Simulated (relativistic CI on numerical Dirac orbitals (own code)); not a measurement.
## Level scheme of Lr57+

Calculated at this level of theory: Dirac-Coulomb-Breit CI, orbitals from a KLI potential per configuration, a model potential for QED, unscaled Slater integrals (own radial code, finite nucleus).

CI space (outside the closed core [Ar] 3d10): 4s²4p⁶4d¹⁰, 4s²4p⁶4d⁹4f, 4s²4p⁵4d¹⁰4f, 4s4p⁶4d¹⁰4f, 4s²4p⁶4d⁹5s, 4s²4p⁶4d⁹5p, 4s²4p⁶4d⁹5d, 4s²4p⁵4d¹⁰5s, 4p⁶4d¹⁰4f², 4p⁶4d⁹4f³, 4p⁵4d¹⁰4f³, 4p⁶4d⁹4f²5s, 4p⁶4d⁹4f²5p, 4p⁶4d⁹4f²5d. Double excitations out of closed p, d and f shells are left out; levels of such configurations are missing from the list, as are those of other unlisted configurations, and high levels can miss mixing partners. These lack a partner that the ground configuration has and come out too high: 4s²4p⁵4d¹⁰5s.

| No. | Configuration | Term | J | E (eV) | % | Next component (%) |
| --- | --- | --- | --- | --- | --- | --- |
| 1 | 4s²4p⁶4d¹⁰ | ¹S | 0 | 0.00 | 100 |  |
| 2 | 4s²4p⁶4d⁹4f | ³P° | 0 | 332.13 | 100 |  |
| 3 | 4s²4p⁶4d⁹4f | ³P° | 1 | 338.03 | 69 | 31 ³D° |
| 4 | 4s²4p⁶4d⁹4f | ³H° | 5 | 343.39 | 54 | 42 ¹H° |
| 5 | 4s²4p⁶4d⁹4f | ³D° | 2 | 345.05 | 53 | 27 ³F° |
| 6 | 4s²4p⁶4d⁹4f | ³F° | 3 | 349.47 | 55 | 18 ³G° |
| 7 | 4s²4p⁶4d⁹4f | ³G° | 4 | 350.37 | 50 | 26 ¹G° |
| 8 | 4s²4p⁶4d⁹4f | ³H° | 6 | 369.95 | 100 |  |
| 9 | 4s²4p⁶4d⁹4f | ¹D° | 2 | 371.78 | 51 | 33 ³P° |
| 10 | 4s²4p⁶4d⁹4f | ³F° | 4 | 378.33 | 66 | 31 ¹G° |
| 11 | 4s²4p⁶4d⁹4f | ³G° | 5 | 381.14 | 82 | 17 ¹H° |
| 12 | 4s²4p⁶4d⁹4f | ³D° | 3 | 382.27 | 47 | 43 ¹F° |
| 13 | 4s²4p⁶4d⁹4f | ³D° | 1 | 396.60 | 57 | 27 ³P° |
| 14 | 4s²4p⁶4d⁹4f | ³H° | 4 | 439.17 | 82 | 15 ¹G° |
| 15 | 4s²4p⁶4d⁹4f | ³F° | 2 | 442.85 | 51 | 39 ¹D° |
| 16 | 4s²4p⁶4d⁹4f | ³G° | 3 | 451.18 | 69 | 27 ¹F° |
| 17 | 4s²4p⁶4d⁹4f | ³P° | 2 | 466.28 | 45 | 41 ³D° |
| 18 | 4s²4p⁶4d⁹4f | ³H° | 5 | 471.34 | 45 | 41 ¹H° |
| 19 | 4s²4p⁶4d⁹4f | ³F° | 3 | 476.20 | 41 | 35 ³D° |
| 20 | 4s²4p⁶4d⁹4f | ³G° | 4 | 477.88 | 47 | 28 ¹G° |
| 21 | 4s²4p⁶4d⁹4f | ¹P° | 1 | 492.49 | 84 | 12 ³D° |
| 22 | 4s²4p⁵4d¹⁰4f | ³D | 1 | 752.50 | 100 |  |
| 23 | 4s²4p⁵4d¹⁰4f | ³G | 4 | 759.91 | 55 | 41 ¹G |
| 24 | 4s²4p⁵4d¹⁰4f | ³D | 2 | 761.02 | 57 | 41 ³F |
| 25 | 4s²4p⁵4d¹⁰4f | ³F | 3 | 765.16 | 51 | 23 ³G |
| 26 | 4s²4p⁵4d¹⁰4f | ³G | 5 | 786.16 | 100 |  |
| 27 | 4s²4p⁵4d¹⁰4f | ¹F | 3 | 791.54 | 45 | 41 ³D |
| 28 | 4s²4p⁵4d¹⁰4f | ³F | 4 | 796.80 | 71 | 25 ¹G |
| 29 | 4s²4p⁵4d¹⁰4f | ¹D | 2 | 798.55 | 63 | 22 ³D |
| 30 | 4s²4p⁶4d⁹5s | ³D | 3 | 1027.14 | 100 |  |
| 31 | 4s²4p⁶4d⁹5s | ¹D | 2 | 1029.13 | 58 | 42 ³D |
| 32 | 4s²4p⁶4d⁹5p | ³P° | 2 | 1122.54 | 50 | 34 ³D° |
| 33 | 4s²4p⁶4d⁹5p | ³F° | 3 | 1123.92 | 45 | 33 ¹F° |
| 34 | 4s²4p⁶4d⁹5s | ³D | 1 | 1125.29 | 100 |  |
| 35 | 4s²4p⁶4d⁹5s | ³D | 2 | 1126.51 | 58 | 42 ¹D |
| 36 | 4s²4p⁶4d⁹5p | ³F° | 2 | 1221.00 | 76 | 19 ¹D° |
| 37 | 4s²4p⁶4d⁹5p | ³D° | 1 | 1224.22 | 49 | 33 ¹P° |
| 38 | 4s²4p⁵4d¹⁰4f | ³G | 3 | 1283.49 | 73 | 20 ¹F |
| 39 | 4s²4p⁵4d¹⁰4f | ³F | 2 | 1293.88 | 44 | 35 ¹D |
| 40 | 4s²4p⁵4d¹⁰4f | ³D | 3 | 1313.85 | 53 | 31 ³F |
| 41 | 4s²4p⁵4d¹⁰4f | ³G | 4 | 1316.47 | 41 | 34 ¹G |
| 42 | 4s²4p⁶4d⁹5p | ³F° | 4 | 1339.40 | 100 |  |
| 43 | 4s²4p⁶4d⁹5p | ¹D° | 2 | 1340.39 | 47 | 40 ³P° |
| 44 | 4s²4p⁶4d⁹5p | ¹P° | 1 | 1340.73 | 59 | 32 ³P° |
| 45 | 4s²4p⁶4d⁹5p | ³D° | 3 | 1344.15 | 71 | 27 ¹F° |

Energies count from the lowest computed level; ° marks odd parity.

The mean weight of the leading LS term, summed over parents, in these 45 levels is 65 %, and that of the leading jj configuration (from the same eigenvectors) 98 %, so jj coupling describes them better and the LS labels are nominal.

At this charge energies of transitions that change n are usually good to better than 1 %, and those within a shell (Δn = 0) to a few per cent.

LS names give the leading component of a level, which can be under half, so a name can repeat, a term be missing and a line seem to break the LS rules.

Time and hardware: the calculation behind this took 3.4 s of wall time on one thread of Arm Neoverse N1. The host was shared, so the time is rough.
